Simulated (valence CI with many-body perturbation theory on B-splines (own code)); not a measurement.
Bh4+: M1 decay

Level of theory: configuration interaction combined with many-body perturbation theory (CI+MBPT): three valence electrons over a frozen Dirac-Fock core [Rn] 5f14, a basis of 9 s, 9 p, 10 d, 8 f, 5 g, 3 h, 1 i functions for each j, with the one-electron correlation potential Σ1, the two-electron term Σ2, the three-electron term Σ3, Breit, model QED; selected CI, second order for the rest, scaled by the run's own slope (own B-spline code, finite nucleus).

No measured levels were compared; by estimate terms of the open shell hold to 2 to 4 % of their energy, and close levels can change places; different configurations can be misplaced against each other by 1,000 to 8,000 cm⁻¹. Core correlation moves these levels by up to 17000 cm⁻¹, and in measured spectra 5 to 20 % of such shifts remained as error; rates that hang on mixing are uncertain with them.

Lines 1 to 50 of 120 in falling wavelength, among levels below 145030 cm⁻¹, chosen from the decays that carry over 1 % of a level's rate. Wavelengths and rates use the calculated energies, so an error of 2000 cm⁻¹ moves a line at 5417 nm by 110 % and its rate by three times that or more. S is in atomic units (e²a₀⁴ for E2 and M2, e²a₀⁶ for E3), for M1 in squared Bohr magnetons. Weak lines are less certain than strong ones. Lines between different terms over intervals too small for the method are left out, as are lines whose strength nearly cancels. Where a level lies close to another of its J and parity, the split of strength between their lines is uncertain. Intervals below about 2000 cm⁻¹, as at the head of this list, are uncertain by tens of per cent.

Levels are named by their leading jj configuration (3d3/2^4 stands for four electrons in 3d with j = 3/2), which in mixed levels can hold well under half, so a name can repeat and another be missing. Letters in brackets count levels of one name in rising energy.

```csv
λ vac (nm),Upper,Lower,Type,A (s⁻¹),S (a.u.)
5417,(6d3/2^2 6d5/2) J=9/2,(6d3/2^2 6d5/2) J=7/2,M1,6.99e-02,4.12e+00
4762,(6d3/2^2 7s) J=5/2,(6d3/2^2 7s) J=3/2,M1,1.86e-01,4.47e+00
4163,(6d3/2^2 6d5/2) J=1/2,(6d3/2^2 6d5/2) J=3/2,M1,2.56e-01,1.37e+00
2599,(6d3/2^2 6d5/2) J=3/2,(6d3/2^2 6d5/2) J=5/2 [a],M1,6.09e-01,1.59e+00
2331,(6d3/2^2 7s) J=3/2,(6d3/2^2 6d5/2) J=1/2,M1,7.76e-02,1.46e-01
2305,(6d3/2 6d5/2^2) J=7/2 [b],(6d3/2 6d5/2 7s) J=5/2 [a],M1,3.95e-01,1.44e+00
2225,(6d3/2 6d5/2 7s) J=5/2 [a],(6d3/2 6d5/2^2) J=3/2,M1,1.03e+00,2.52e+00
1727,(6d3/2^2 6d5/2) J=7/2,(6d3/2^2 6d5/2) J=5/2 [a],M1,4.38e+00,6.68e+00
1508,(6d3/2 6d5/2 7s) J=7/2 [a],(6d3/2^2 6d5/2) J=5/2 [b],M1,1.12e+00,1.14e+00
1494,(6d3/2^2 7s) J=3/2,(6d3/2^2 6d5/2) J=3/2,M1,1.35e+00,6.66e-01
1460,(6d3/2^2 7s) J=5/2,(6d3/2^2 6d5/2) J=7/2,M1,4.62e-01,3.20e-01
1439,(6d3/2^2 6d5/2) J=5/2 [b],(6d3/2^2 7s) J=5/2,M1,4.34e-01,2.88e-01
1402,(6d3/2 6d5/2^2) J=11/2,(6d3/2 6d5/2^2) J=9/2,M1,2.15e+00,2.64e+00
1367,(6d3/2 6d5/2 7s) J=9/2,(6d3/2 6d5/2 7s) J=7/2 [a],M1,3.67e+00,3.48e+00
1324,(6d3/2 6d5/2 7s) J=5/2 [a],(6d3/2^2 6d5/2) J=5/2 [b],M1,3.11e+00,1.61e+00
1178,(6d3/2 6d5/2 7s) J=3/2 [b],(6d3/2^2 7s) J=1/2,M1,9.05e+00,2.19e+00
1176,(6d3/2 6d5/2^2) J=5/2,(6d3/2^2 6d5/2) J=5/2 [b],M1,2.26e+00,8.18e-01
1137,(6d3/2^2 7s) J=5/2,(6d3/2^2 6d5/2) J=3/2,M1,2.21e+00,7.22e-01
1105,(6d3/2^2 6d5/2) J=5/2 [b],(6d3/2^2 7s) J=3/2,M1,6.06e+00,1.82e+00
1104,(6d3/2 6d5/2 7s) J=3/2 [b],(6d3/2 6d5/2 7s) J=5/2 [a],M1,8.63e-01,1.72e-01
1038,(6d3/2 6d5/2^2) J=5/2,(6d3/2 6d5/2^2) J=7/2 [a],M1,1.73e+00,4.30e-01
991.6,(6d3/2 6d5/2 7s) J=3/2 [a],(6d3/2 6d5/2^2) J=3/2,M1,7.98e+00,1.15e+00
960.4,(6d3/2 6d5/2^2) J=1/2,(6d3/2^2 7s) J=3/2,M1,6.65e-01,4.36e-02
934.8,(6d3/2 6d5/2 7s) J=5/2 [b],(6d3/2 6d5/2 7s) J=7/2 [a],M1,2.07e+00,3.76e-01
920.5,(6d5/2^3) J=9/2,(6d3/2 6d5/2^2) J=11/2,M1,2.55e+00,7.37e-01
848.9,(6d3/2 6d5/2 7s) J=3/2 [a],(6d3/2 6d5/2^2) J=1/2,M1,1.31e+01,1.19e+00
840.8,(6d3/2 6d5/2^2) J=7/2 [b],(6d3/2^2 6d5/2) J=5/2 [b],M1,3.39e+00,5.98e-01
828.8,(6d3/2^2 6d5/2) J=5/2 [a],(6d3/2^3) J=3/2,M1,5.17e+01,6.54e+00
825.9,(6d3/2 6d5/2^2) J=3/2,(6d3/2^2 7s) J=3/2,M1,9.42e+00,7.87e-01
809.0,(6d3/2 6d5/2 7s) J=9/2,(6d3/2 6d5/2^2) J=9/2,M1,7.94e+00,1.56e+00
791.2,(6d3/2^2 7s) J=5/2,(6d3/2^2 6d5/2) J=5/2 [a],M1,3.42e-01,3.77e-02
789.6,(6d3/2 6d5/2^2) J=7/2 [a],(6d3/2^2 6d5/2) J=7/2,M1,2.16e+01,3.15e+00
772.4,(6d5/2^3) J=9/2,(6d3/2 6d5/2 7s) J=7/2 [a],M1,2.03e+01,3.47e+00
767.8,(6d3/2 6d5/2^2) J=7/2 [b],(6d3/2 6d5/2^2) J=7/2 [a],M1,2.44e+00,3.28e-01
760.7,(6d3/2 6d5/2 7s) J=3/2 [a],(6d3/2^2 6d5/2) J=5/2 [b],M1,1.36e+01,8.86e-01
738.8,(6d3/2 6d5/2^2) J=9/2,(6d3/2^2 6d5/2) J=9/2,M1,4.09e+01,6.12e+00
738.1,(6d3/2 6d5/2 7s) J=3/2 [b],(6d3/2 6d5/2^2) J=3/2,M1,5.35e+00,3.19e-01
736.3,(6d3/2 6d5/2 7s) J=7/2 [a],(6d3/2^2 7s) J=5/2,M1,5.62e+01,6.65e+00
724.9,(6d3/2^2 6d5/2) J=5/2 [b],(6d3/2^2 6d5/2) J=7/2,M1,1.49e+00,1.26e-01
700.8,(6d3/2 6d5/2 7s) J=5/2 [b],(6d3/2 6d5/2^2) J=3/2,M1,9.79e-01,7.49e-02
680.2,(6d3/2 6d5/2^2) J=1/2,(6d3/2^2 6d5/2) J=1/2,M1,5.49e+01,1.28e+00
663.2,(6d3/2 6d5/2 7s) J=9/2,(6d3/2 6d5/2^2) J=7/2 [a],M1,1.82e+01,1.97e+00
650.1,(6d3/2 6d5/2^2) J=9/2,(6d3/2^2 6d5/2) J=7/2,M1,3.08e+01,3.14e+00
647.2,(6d3/2 6d5/2^2) J=5/2,(6d3/2^2 7s) J=5/2,M1,1.13e+01,6.81e-01
635.4,(6d3/2^2 6d5/2) J=5/2 [b],(6d3/2^2 6d5/2) J=3/2,M1,1.41e+01,8.07e-01
628.4,(6d3/2^2 6d5/2) J=3/2,(6d3/2^3) J=3/2,M1,4.27e+01,1.57e+00
609.8,(6d3/2 6d5/2^2) J=3/2,(6d3/2^2 6d5/2) J=1/2,M1,1.31e+01,4.42e-01
602.3,(6d3/2 6d5/2 7s) J=5/2 [a],(6d3/2^2 7s) J=3/2,M1,2.75e+01,1.34e+00
602.1,(6d3/2 6d5/2 7s) J=3/2 [b],(6d3/2^2 6d5/2) J=5/2 [b],M1,4.31e+00,1.40e-01
584.7,(6d3/2 6d5/2^2) J=1/2,(6d3/2^2 6d5/2) J=3/2,M1,6.59e+00,9.77e-02
```

Timing: the run behind this needed 3.7 min of wall time on one thread of Intel Xeon at 2.3 GHz. The host was shared with other jobs, which can slow a run.
